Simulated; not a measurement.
The numbers below are computed, except where a source is named.
Neutral iridium, 77 electrons, occupied as [Xe] 4f14 5d7 6s2. Level of theory: scalar-relativistic Kohn-Sham, PBE, spin-polarised, spherical densities, point nucleus; open shells are filled with parallel spins first (spin-orbit coupling, left out, can overturn this in heavy ions) (a radial shooting solver on a logarithmic mesh with Libxc functionals).

X-ray form factor f0, the Fourier transform of the density (f0(0) = 77):

| sin(theta)/lambda (1/angstrom) | f0 (electrons) |
|---|---|
| 0.05 | 75.848 |
| 0.1 | 72.893 |
| 0.15 | 69.092 |
| 0.2 | 65.131 |
| 0.25 | 61.308 |
| 0.3 | 57.710 |
| 0.4 | 51.240 |
| 0.5 | 45.693 |
| 0.6 | 40.948 |
| 0.8 | 33.254 |
| 1 | 27.293 |
| 1.25 | 21.848 |
| 1.5 | 18.281 |
| 2 | 14.351 |

Timing: the run behind this took 0.43 s of wall time on one thread (processor not recorded).
